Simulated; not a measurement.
Reactions of `N#[C][Ge]([Cl])([Cl])[Cl]`.

Computed with an electronic-structure code on PBE0-D4/def2-TZVP structures; ΔE is electronic, products minus reactants. CBS: MP2 limit from def2 TZ/QZ plus the TZ coupled-cluster correction, frozen cores. This one scheme is used for every species, atoms too. DFT in def2-TZVPP. B3LYP here is the variant with VWN-RPA as its local correlation; programs differ in this. Open shells (•) are unrestricted, without spin–orbit coupling. Spin–orbit coupling would lower the free atoms: a little for C, Cl; clearly for Ge. For Br, Ga, Ge, Se outer-core shells are correlated without core-valence functions, so the limit isn't a true one: a few kJ/mol of doubt a bond, and 10 to 20 or more in all where bonds break to atoms. Scalar relativity is left out up to krypton. Each species was taken in one conformer, which may not be the lowest.

| reaction | B3LYP-D4 (kJ/mol) | r2SCAN-D4 (kJ/mol) | ωB97X-V (kJ/mol) | LDA (SPW92) (kJ/mol) |
| --- | --- | --- | --- | --- |
| `N#[C][Ge]([Cl])([Cl])[Cl]` + H–F → `N#[C][Ge]([F])([Cl])[Cl]` + HCl | 10 | 6 | 5 | 11 |
| `N#[C][Ge]([Cl])([Cl])[Cl]` → C• + 3 Cl• + Ge• + N• | 2158 | 2204 | 2210 | 2593 |
| `N#[C][Ge]([Cl])([Cl])[Cl]` + `[OH][GaH2]` → `N#C[O][GaH2]` + `[Cl][GeH]([Cl])[Cl]` | 35 | 33 | 39 | 19 |
| `N#[C][Ge]([Cl])([Cl])[Cl]` + NH₃ → `[NH2][Ge]([Cl])([Cl])[Cl]` + `C#N` | -22 | -23 | -23 | -25 |
| `N#[C][Ge]([Cl])([Cl])[Cl]` + H–F → `[F][Ge]([Cl])([Cl])[Cl]` + `C#N` | -60 | -65 | -63 | -56 |
| `N#[C][Ge]([Cl])([Cl])[Cl]` + H₂Se → `[Cl][Ge]([Cl])([Cl])[SeH]` + `C#N` | -66 | -63 | -58 | -64 |
| `N#[C][Ge]([Cl])([Cl])[Cl]` + HBr → `[Cl][Ge]([Cl])([Cl])[Br]` + `C#N` | -77 | -75 | -72 | -72 |
| `N#[C][Ge]([Cl])([Cl])[Cl]` + H₂ → `[Cl][GeH]([Cl])[Cl]` + `C#N` | -23 | -21 | -25 | -28 |
| `N#[C][Ge]([Cl])([Cl])[Cl]` + `OC(O)O` → `N#COC(O)O` + `[Cl][GeH]([Cl])[Cl]` | 67 | 60 | 72 | 42 |
| `N#[C][Ge]([Cl])([Cl])[Cl]` + H₂O → `[OH][Ge]([Cl])([Cl])[Cl]` + `C#N` | -39 | -42 | -41 | -39 |

Question: Give the CCSD(T)/CBS values in the same order. (Estimate.)

Answer: the program gave: 14, 2192, 56, -23, -52, -63, -73, -23, 87, -35 kJ/mol.

Largest T1 diagnostic: 0.015, for `N#C[O][GaH2]`.

Wall-clock times of runs on species here (2 to 9 atoms): PBE0-D4/def2-TZVPP single point (20 runs), 0.05 to 7 s each; B3LYP-D4/def2-TZVPP single point (20 runs), 0.1 to 11 s each; r2SCAN-D4/def2-TZVPP single point (20 runs), 0.2 to 8 s each; PBE0-D4/def2-TZVP relaxation (20 runs), 0.15 to 57 s each; CCSD(T)/def2-TZVPP single point (20 runs), 0.1 s to 3.7 min each; PBE0-D4/def2-TZVP vibrational analysis (20 runs), 0.15 s to 2.7 min each. They ran on 2 to 4 threads of various AMD EPYC and Arm Neoverse processors (where recorded). Some hosts were shared with other jobs. The program was a development build.
